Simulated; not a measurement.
Mulliken charges of C2H5FSSi, SMILES `F/C=C(\[SiH3])S` from r2SCAN/def2-TZVPP (PBE0-D4/def2-TZVP geometry).

```csv
atom,x (Å),y (Å),z (Å),charge (e)
F1,-1.885,0.006,1.033,-0.199
C2,-0.957,0.855,0.561,0.101
C3,0.128,0.396,-0.047,-0.115
Si4,0.386,-1.453,-0.257,0.320
S5,1.386,1.428,-0.696,-0.103
H6,-1.223,1.891,0.744,0.081
H7,1.695,-1.639,-0.931,-0.059
H8,-0.693,-2.029,-1.096,-0.056
H9,0.404,-2.122,1.066,-0.056
H10,0.842,2.616,-0.374,0.084
```

By hand: the dipole of these point charges (1 e Å = 4.8032 D).

Σ q r = (0.132, 0.130, -0.069) e Å, of length 0.198 e Å = 0.95 D.

How does the dipole of the full density compare? (Estimate.)

The program gave: (-0.022, 0.253, 0.019) e Å, 1.22 D; the point charges give 0.78 times that, at 55° from its direction.

Point charges leave out the atoms' own dipoles, such as those of lone pairs, and Mulliken's split depends on the basis, so the two needn't agree.

Wall times of runs on this molecule (10 atoms): PBE0-D4/def2-TZVPP single point, 2.6 s; PBE0-D4/def2-TZVP relaxation, 21 s. They ran on 4 threads of Arm Neoverse V2. The hosts were shared, so the times are rough. The program was a development build.
